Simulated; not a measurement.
**Energy profile**

The step: BF₃ ([F][B]([F])[F]) + CH₄O ([CH3][OH]) → CH₃BF₂O ([CH3][O][B]([F])[F]) + HF; bonds formed: F2–H5; dative contacts that become bonds: B1–O6; bonds broken: B1–F2, H5–O6 (atoms numbered as in the saddle structure below).

```xyz
10
angstrom
B -0.1119 -1.2044 -0.0002
F 0.8736 -1.2474 -1.3697
F -1.0597 -2.1140 -0.1835
F 0.6744 -1.3076 1.0714
H 0.3913 -0.2580 -1.3039
O -0.4519 0.1640 -0.4327
C -0.1310 1.2764 0.3994
H -0.7765 1.2635 1.2781
H -0.3212 2.1810 -0.1759
H 0.9131 1.2462 0.7170
```

Electronic energies by CCSD(T) at an estimated basis limit (MP2 extrapolated from triple and quadruple zeta, plus CCSD(T) − MP2 in triple zeta), on PBE0-D4/def2-TZVP structures; CH$_{4}$BF$_{3}$O, singlet; no counterpoise correction. Basis: def2-TZVPP and def2-QZVPP; cores frozen in the correlated methods. Extrapolation: Hartree–Fock as exp(−7.88 √X), correlation as X^−2.97.

(1) Give the profile in eV, counted from the separated reactants. (An estimate is asked for; the value comes from the calculation.)

The T1 diagnostic stays at or below 0.013.

Answers

(1) The calculation gives:
```
                                                                                                                                      point      eV
separated: BF$_{3}$ (linked as [F][B]([F])[F]; B1, F2, F3, F4; singlet) + CH$_{4}$O (linked as [CH3][OH]; H5, O6, C7, H8, H9, H10; singlet)   0.000
                                                                                                                            start structure  -0.598
                                                                                                                                     saddle   0.657
                                                                                                                              end structure  -0.267
              separated: CH$_{3}$BF$_{2}$O (linked as [CH3][O][B]([F])[F]; B1, F3, F4, O6, C7, H8, H9, H10; singlet) + HF (F2, H5; singlet)   0.031
```

The step is the kind of ligand exchange by which a precursor binds to a hydroxyl group, or is hydrolysed, in atomic layer deposition of oxides.

For scale, one of the runs: CCSD(T)/def2-TZVPP, 242 basis functions, launched by `dft run in.yaml --threads 8 --pin off --events-out ev --progress --plain --max-ram 19148MiB`. Hardware: 8 CPU threads of an Arm Neoverse V1, shared host. Wall time 2.1 min; peak host memory 5.5 GiB.
